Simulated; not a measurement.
Program: an electronic-structure code.

Input file:

```yaml
crystal:
  lattice:
    - [-2.29, -3.966396, 0.0]
    - [3.435, -1.983198, 0.0]
    - [0.0, 0.0, 7.17686]
  atoms:
    - { symbol: Be, position: [0.75068386, 0.50089904, -0.00263528] }
    - { symbol: Be, position: [0.50743971, 0.33822325, 0.24688345] }
    - { symbol: Be, position: [0.75065551, 0.50104989, 0.50079502] }
    - { symbol: Be, position: [0.50101053, 0.33467023, 0.74965487] }
    - { symbol: Be, position: [0.50099075, -0.0019286, 0.00074192] }
    - { symbol: Be, position: [0.25067174, 0.82474498, 0.24706936] }
    - { symbol: Be, position: [0.50743598, -0.00548892, 0.50351401] }
    - { symbol: Be, position: [0.2506936, 0.83708064, 0.75236302] }
    - { symbol: Be, position: [0.25066909, 0.49560854, -0.00194101] }
    - { symbol: Be, position: [-0.00611521, 0.33820497, 0.24688002] }
    - { symbol: Be, position: [0.25065765, 0.50774121, 0.50333891] }
    - { symbol: Be, position: [0.00032055, 0.33464343, 0.74966073] }
    - { symbol: Be, position: [0.00033902, -0.00196776, 0.00073264] }
    - { symbol: Be, position: [0.75065508, 0.83161035, 0.24954764] }
    - { symbol: Be, position: [-0.00611709, -0.00554692, 0.50350595] }
    - { symbol: Be, position: [0.75067333, 0.83180717, 0.75303869] }
    - { symbol: H, position: [0.25072779, 0.16601319, 0.37528867] }
basis:
  ecutwfc: 420.0
kpoints:
  mp_grid: { grid: [5, 5, 3] }
hamiltonian:
  xc: pbe
scf:
  occupations: { method: gaussian, width: 0.1 }
  lower_state_search: "off"
  max_iter: 71
neb:
  images: 3
  f_tol: 0.05
  initial_path: idpp
  max_iterations: 8
  final_atoms:
    - { symbol: Be, position: [0.75068386, 0.50089904, -0.00263528] }
    - { symbol: Be, position: [0.50743971, 0.33822325, 0.24688345] }
    - { symbol: Be, position: [0.75065551, 0.50104989, 0.50079502] }
    - { symbol: Be, position: [0.50101053, 0.33467023, 0.74965487] }
    - { symbol: Be, position: [0.50099075, -0.0019286, 0.00074192] }
    - { symbol: Be, position: [0.25067174, 0.82474498, 0.24706936] }
    - { symbol: Be, position: [0.50743598, -0.00548892, 0.50351401] }
    - { symbol: Be, position: [0.2506936, 0.83708064, 0.75236302] }
    - { symbol: Be, position: [0.25066909, 0.49560854, -0.00194101] }
    - { symbol: Be, position: [-0.00611521, 0.33820497, 0.24688002] }
    - { symbol: Be, position: [0.25065765, 0.50774121, 0.50333891] }
    - { symbol: Be, position: [0.00032055, 0.33464343, 0.74966073] }
    - { symbol: Be, position: [0.00033902, -0.00196776, 0.00073264] }
    - { symbol: Be, position: [0.75065508, 0.83161035, 0.24954764] }
    - { symbol: Be, position: [-0.00611709, -0.00554692, 0.50350595] }
    - { symbol: Be, position: [0.75067333, 0.83180717, 0.75303869] }
    - { symbol: H, position: [0.25072779, 0.16601319, 0.37528867] }
  order_check: true
```

Command:

```bash
$ dft run input.yaml --threads 1 --pin off --max-ram 3072MiB --backend cpu --events-out ev --progress --plain --runs-dir out
```

Task: What happens when this is run?

Result: The program refused the input.

```
Error: invalid value for `neb.final_atoms`: is identical to crystal.atoms — the two endpoints must differ for a path to exist
```

Run time: the PBE path search behind this (17 atoms in its input) lasted 0.03 s of wall time on one thread of Arm Neoverse V1. The host was shared, so the time is rough. The program was a development build.
